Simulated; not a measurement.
Effect of the nuclear size on the actinium ion Ac+, [Rn] 7s2. All-electron calculation, Dirac Kohn-Sham, PBE, spin-unpolarised, spherical densities, finite nucleus; Fermi nuclear charge, rms radius 5.6697 fm. Program: a radial shooting solver on a logarithmic mesh with Libxc functionals. The rms radius is varied about that value; shifts are against it.

| rms radius (fm) | total energy shift (eV) | density at nucleus (e/bohr^3) | 1s1/2 shift (meV) | 2s1/2 shift (meV) | 5p1/2 shift (meV) | 6s1/2 shift (meV) | 6p1/2 shift (meV) | 7s1/2 shift (meV) | 7p1/2 (empty) shift (meV) |
|---|---|---|---|---|---|---|---|---|---|
| 5.0574 | -54.2 | 5.145e+06 | -21200 | -3460 | 0.351 | -8.42 | 1.20 | -0.873 | 0.484 |
| 5.1651 | -44.9 | 5.089e+06 | -17500 | -2860 | 0.290 | -6.97 | 0.993 | -0.723 | 0.401 |
| 5.6697 | 0 | 4.846e+06 | 0.000 | 0.000 | 0.000 | 0.000 | 0.000 | 0.000 | 0.000 |
| 6.0326 | 33.5 | 4.691e+06 | 13100 | 2140 | -0.209 | 5.20 | -0.740 | 0.539 | -0.299 |
| 6.6902 | 96.8 | 4.443e+06 | 37800 | 6160 | -0.587 | 15.0 | -2.13 | 1.56 | -0.862 |

Slopes of the eigenvalues against <r^2> in GHz/fm^2, as finite differences over the two radii next to the reference (eigenvalue slopes, not the field-shift constants of lines): 1s1/2 763000, 2s1/2 124000, 5p1/2 -12.4, 6s1/2 303, 6p1/2 -43.1, 7s1/2 31.4, 7p1/2 (empty) -17.4.

Timing: 5 timed runs behind this took 0.16 s of wall time each, on one thread (processor not recorded).
